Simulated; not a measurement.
Reactions of CH8O3Si2, SMILES `O[SiH2]C[SiH](O)O`.

Gas-phase electronic energies from the program, PBE0-D4/def2-TZVP geometries. CCSD(T)/CBS is the MP2 limit (def2-TZVPP, def2-QZVPP) plus CCSD(T) − MP2 in def2-TZVPP, frozen cores. This one scheme is used for every species. No spin–orbit coupling; open shells (•) take unrestricted orbitals. Each species was taken in one conformer, which may not be the lowest.

```csv
reaction,HF/CBS(def2) (kJ/mol),CCSD(T)/CBS(def2) (kJ/mol)
`O[SiH2]C[SiH](O)O` → `[OH]`• + `O[SiH]C[SiH2]O`•,429,573
`O[SiH2]C[SiH](O)O` → `[CH2][SiH](O)O`• + `O[SiH2]`•,284,413
`O[SiH2]C[SiH](O)O` + `CC[SiH3]` → `O[SiH2]CC[SiH3]` + `C[SiH](O)O`,24,24
`O[SiH2]C[SiH](O)O` + H₂ → `O[SiH2]O` + `C[SiH2]O`,-31,6
`O[SiH2]C[SiH](O)O` + H–F → `O[SiH](O)C[SiH2]F` + H₂O,-57,-45
`O[SiH2]C[SiH](O)O` → `C[SiH](O)O` + `O[SiH]`,185,204
`O[SiH2]C[SiH](O)O` + `N#CN` → `N#CN[SiH2]O` + `C[SiH](O)O`,-73,-54
`O[SiH2]C[SiH](O)O` + HCl → `O[SiH2]C[SiH](O)Cl` + H₂O,3,-8
`O[SiH2]C[SiH](O)O` + NH₃ → `NC[SiH](O)O` + `O[SiH3]`,101,120
`O[SiH2]C[SiH](O)O` + `CNC` → `CN(C)[SiH](O)O` + `C[SiH2]O`,-58,-49
```

Largest T1 diagnostic: 0.016, for `O[SiH]`.

Wall times of runs on species here: PBE0-D4/def2-TZVP vibrational analysis (17 runs), 0.15 s to 2.1 min each. They ran on 2 to 4 threads of various AMD EPYC and Arm Neoverse processors (where recorded), plus one NVIDIA H100 GPU for one of the runs. Some shared hosts and GPUs; development build.
